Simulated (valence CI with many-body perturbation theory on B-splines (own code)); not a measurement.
At XLVI: magnetic and hyperfine properties of the levels

Calculated by configuration interaction combined with many-body perturbation theory (CI+MBPT): four valence electrons over a frozen Dirac-Fock core [Kr], radial functions for each j: 9 s, 9 p, 10 d, 8 f, 5 g, 3 h, 1 i, with the one-electron correlation potential Σ1, the two-electron term Σ2, the three-electron term Σ3, Breit, model QED; selected CI, second order for the rest (own B-spline code, finite nucleus).

The last digits are not significant, and no measured levels were compared; by estimate large intervals hold to a few tenths of a per cent, small ones and those within an open d or f shell to about a per cent. The list stops below the first excitations out of the core. Only levels of the ground parity were solved; by the run's estimate the other parity begins above the list, which can be wrong where configurations are misplaced.

A/g_I is the dipole constant over the nuclear g factor μ/I (μ in nuclear magnetons, uniformly magnetised nucleus), B/Q the quadrupole constant per barn. Both hold the static response of the core; the bare values leave it out. Large factors of s and p1/2 electrons are usually good to 5 to 10 %; those of open d and f shells near neutrality can be off by tens of per cent, and small factors of p3/2, d and f electrons come from cancelling terms and can be off by a factor of two or in sign, in half-filled shells by more. B is blank for J = 1/2, where it vanishes, and for nearly pure S terms. Energies count from the lowest level. Levels with J = 0 are left out.

Levels are named by their leading jj configuration (3d3/2^4 stands for four electrons in 3d with j = 3/2), which in mixed levels can hold well under half, so a name can repeat and another be missing. Letters in brackets count levels of one name in rising energy.

```tsv
Level	E (cm⁻¹)	g	A/g_I (MHz)	A/g_I bare	B/Q (MHz/b)	B/Q bare
(4d3/2^3 4d5/2) J=1	273550	1.495	-4920	-3270	8580	8240
(4d3/2^3 4d5/2) J=4	322420	1.061	28500	28400	1890	1560
(4d3/2^3 4d5/2) J=2	331940	1.194	18900	19300	29300	28400
(4d3/2^3 4d5/2) J=3	344000	1.110	25500	25600	23400	22600
(4d3/2^2 4d5/2^2) J=2 [a]	581920	1.304	5720	6590	16100	15600
(4d3/2^2 4d5/2^2) J=4 [a]	594810	1.143	22400	22700	-12200	-12000
(4d3/2^2 4d5/2^2) J=3 [a]	599540	1.186	17600	18000	4270	4100
(4d3/2^2 4d5/2^2) J=5	617070	1.084	25600	25600	24000	23100
(4d3/2^2 4d5/2^2) J=6	631030	1.070	27400	27300	30500	29300
(4d3/2^2 4d5/2^2) J=1	633200	1.058	30900	30800	4670	4470
(4d3/2^2 4d5/2^2) J=3 [b]	645330	1.060	29600	29500	5670	5480
(4d3/2^2 4d5/2^2) J=4 [b]	649990	1.033	29400	29200	-6550	-6220
(4d3/2^2 4d5/2^2) J=2 [b]	654880	1.073	26900	26900	13600	13200
(4d3/2^2 4d5/2^2) J=2 [c]	702420	0.974	36100	35600	-4790	-4680
(4d3/2^2 4d5/2^2) J=4 [c]	720530	1.179	19600	20000	45800	44200
(4d3/2^2 4d5/2^2) J=2 [d]	767310	1.105	26300	26400	-17200	-16500
(4d3/2 4d5/2^3) J=4 [a]	903370	1.174	18100	18400	-27500	-26600
(4d3/2 4d5/2^3) J=3 [a]	907110	1.213	13200	13700	3610	3580
(4d3/2 4d5/2^3) J=1 [a]	926000	1.026	24500	24300	11500	11000
(4d3/2 4d5/2^3) J=5	933460	1.138	22000	22200	-17600	-17100
(4d3/2 4d5/2^3) J=6	937650	1.085	25300	25200	35500	34500
(4d3/2 4d5/2^3) J=2 [a]	962060	1.061	28800	28700	22500	21600
(4d3/2 4d5/2^3) J=3 [b]	970010	1.088	25400	25400	5660	5630
(4d3/2 4d5/2^3) J=1 [b]	1023000	1.399	4590	5840	-19500	-18800
(4d3/2 4d5/2^3) J=3 [c]	1024400	1.058	27700	27600	37700	36300
(4d3/2 4d5/2^3) J=4 [b]	1028900	1.051	28000	27900	35000	33900
(4d3/2 4d5/2^3) J=2 [b]	1040400	1.117	23800	23900	-49200	-47500
(4d5/2^4) J=4	1249700	1.168	18000	18300	-31900	-30700
(4d5/2^4) J=2	1285100	1.124	18800	19000	23300	22500
```

Run time: the run behind this took 1.9 min of wall time on one thread of Arm Neoverse V2. The host was shared, so the time is rough.
